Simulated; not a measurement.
The actinium ion Ac4+, 85 electrons, occupied as [Hg] 6p5 (the NIST ground configuration).

Method: Dirac Kohn-Sham, RPBE, spin-unpolarised, spherical densities, point nucleus; open shells fill j = l - 1/2 first; computed with a radial shooting solver on a logarithmic mesh with Libxc functionals.

Energy parts (Ry):
part                        energy
total                  -51567.7010
kinetic                 62204.4539
electron-nucleus      -132025.2744
Hartree                 19153.5245
exchange-correlation     -900.4050

Orbitals (lengths in bohr, moments of r in powers of bohr; <r^-3> diverges for s and p1/2):
| orbital | occ. | eigenvalue (Ry) | <r^-3> |
|---|---|---|---|
| 1s1/2 | 2 | -7859.184 | - |
| 2s1/2 | 2 | -1451.366 | - |
| 2p1/2 | 2 | -1397.643 | - |
| 2p3/2 | 4 | -1158.682 | 31330 |
| 3s1/2 | 2 | -363.7674 | - |
| 3p1/2 | 2 | -339.4722 | - |
| 3p3/2 | 4 | -284.9024 | 7659 |
| 3d3/2 | 4 | -246.1469 | 1358 |
| 3d5/2 | 6 | -234.8957 | 1065 |
| 4s1/2 | 2 | -92.30354 | - |
| 4p1/2 | 2 | -81.48924 | - |
| 4p3/2 | 4 | -67.51153 | 1980 |
| 4d3/2 | 4 | -50.20311 | 326.2 |
| 4d5/2 | 6 | -47.61306 | 249.2 |
| 4f5/2 | 6 | -24.93519 | 59.83 |
| 4f7/2 | 8 | -24.28276 | 56.22 |
| 5s1/2 | 2 | -21.78031 | - |
| 5p1/2 | 2 | -17.71688 | - |
| 5p3/2 | 4 | -14.58146 | 442.1 |
| 5d3/2 | 4 | -8.66873 | 58.41 |
| 5d5/2 | 6 | -8.21307 | 44.05 |
| 6s1/2 | 2 | -5.41439 | - |
| 6p1/2 | 2 | -4.24408 | - |
| 6p3/2 | 3 | -3.69181 | 77.43 |

The highest occupied level is 6p3/2 at -50.230 eV. Summed over all electrons, <r^2> = 46.28 bohr^2, which gives a Langevin (diamagnetic) susceptibility term of -36.7 x 10^-6 cm^3/mol. The density falls to 0.001 e/bohr^3 at r = 3.53 bohr. For comparison, the ionisation energy in NIST's Atomic Spectra Database is 55 eV (theoretical). In exact Kohn-Sham theory the highest level is minus the ionisation energy, but local and semilocal functionals leave it too shallow, through self-interaction and a potential that decays too fast; potentials with the right tail come closer.

Beside tabulated values, note that spin-unpolarised runs miss the spin-polarisation part of the exchange energy of open shells.

The run behind this needed 0.22 s on one thread (processor not recorded).
